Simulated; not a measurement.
C2H9BOSi can be A, `B[SiH](C)CO`, or B, `BC([SiH3])OC`.

Isolated molecules relaxed with PBE0-D4/def2-TZVP; ΔE leaves out vibrations. CCSD(T)/CBS adds triple-zeta CCSD(T) − MP2 to the extrapolated MP2 energy (def2 sets, frozen cores). DFT in def2-TZVPP. B3LYP here is the variant with VWN-RPA as its local correlation; programs differ in this. One conformer a species, not always the lowest.

Question: Which isomer does CCSD(T)/CBS put lower? Give the gap. (An estimate is asked.)

Answer: Computed: A, by 9.7 kcal/mol.

Question: Give E(B) − E(A) in kcal/mol with B3LYP, PBE0-D4, B2PLYP, CCSD(T)/def2-TZVPP, PBE-D4, B3LYP-D4, HF/def2-TZVPP. (Estimate.)

Answer: The calculation gave: B3LYP 8.0, PBE0-D4 8.2, B2PLYP 8.3, CCSD(T)/def2-TZVPP 9.0, PBE-D4 6.7, B3LYP-D4 7.6, HF/def2-TZVPP 11.1. None reverses the order clearly.

Largest T1 diagnostic: 0.013.

In def2-TZVPP, CCSD(T) changes the Hartree–Fock value by −2.2 kcal/mol (the triples alone add −1.0 kcal/mol) and MP2 changes it by −2.2 kcal/mol. From PBE to PBE0 (25 % exact exchange), in def2-TZVPP and without D4, E(B) − E(A) moves by +1.5 kcal/mol.

Wall-clock times of runs on species here (14 atoms): PBE-D4/def2-TZVPP single point (2 runs), 2.2 to 3.4 s each; CCSD(T)/def2-TZVPP single point (2 runs), 2.8 to 4.9 min each. They ran on 4 threads of AMD EPYC 9B14 or Arm Neoverse V1. The hosts were shared, and the program was a development build.
